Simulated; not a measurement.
Values are calculated unless marked as measured or tabulated.
All-electron atom: Rh II in [Kr] 4d8. Level of theory: scalar-relativistic Kohn-Sham, PBE, spin-polarised, spherical densities, point nucleus; open shells are filled with parallel spins first (spin-orbit coupling, left out, can overturn this in heavy ions) (a radial shooting solver on a logarithmic mesh with Libxc functionals).

Normalised radial functions P(r) = r R(r), r in bohr:

r	4d down	5s down
0.001979	0.0000	0.0222
0.002285	0.0000	0.0251
0.002639	0.0000	0.0283
0.003048	0.0000	0.0317
0.00352	0.0000	0.0355
0.004065	0.0001	0.0396
0.004695	0.0001	0.0440
0.005422	0.0001	0.0486
0.006262	0.0002	0.0533
0.007232	0.0003	0.0581
0.008352	0.0004	0.0628
0.009646	0.0006	0.0671
0.01123	0.0009	0.0710
0.01297	0.0014	0.0737
0.01498	0.0021	0.0749
0.0173	0.0030	0.0742
0.01998	0.0045	0.0710
0.02307	0.0065	0.0647
0.02664	0.0095	0.0548
0.03077	0.0138	0.0408
0.03554	0.0197	0.0225
0.04104	0.0280	0.0002
0.0474	0.0393	-0.0255
0.05474	0.0545	-0.0530
0.06321	0.0745	-0.0801
0.07301	0.1003	-0.1035
0.08431	0.1324	-0.1194
0.09737	0.1713	-0.1235
0.1125	0.2163	-0.1120
0.1299	0.2657	-0.0828
0.15	0.3162	-0.0363
0.1732	0.3626	0.0234
0.2	0.3980	0.0879
0.231	0.4140	0.1452
0.2668	0.4020	0.1815
0.3081	0.3540	0.1843
0.3559	0.2654	0.1460
0.411	0.1364	0.0680
0.4746	-0.0272	-0.0382
0.5481	-0.2129	-0.1516
0.633	-0.4035	-0.2455
0.7311	-0.5792	-0.2946
0.8443	-0.7204	-0.2810
0.9751	-0.8117	-0.1996
1.135	-0.8467	-0.0523
1.311	-0.8252	0.1218
1.514	-0.7615	0.3009
1.749	-0.6697	0.4588
2.019	-0.5630	0.5753
2.332	-0.4528	0.6382
2.693	-0.3476	0.6439
3.111	-0.2536	0.5977
3.592	-0.1747	0.5118
4.149	-0.1125	0.4028
4.791	-0.0668	0.2888
5.533	-0.0360	0.1865
6.39	-0.0173	0.1072
7.38	-0.0073	0.0542
8.523	-0.0027	0.0238
9.843	-0.0008	0.0089

4d down: eigenvalue -12.852 eV, 1 radial node at r = 0.464 bohr, <r> = 1.56 bohr, 90 % of the charge inside 2.53 bohr. 5s down (empty): eigenvalue -10.432 eV, 4 radial nodes at r = 0.0411, 0.164, 0.452, 1.19 bohr, <r> = 3.01 bohr, 90 % of the charge inside 4.47 bohr.

Run time: the calculation behind this took 0.25 s of wall time on one thread (processor not recorded).
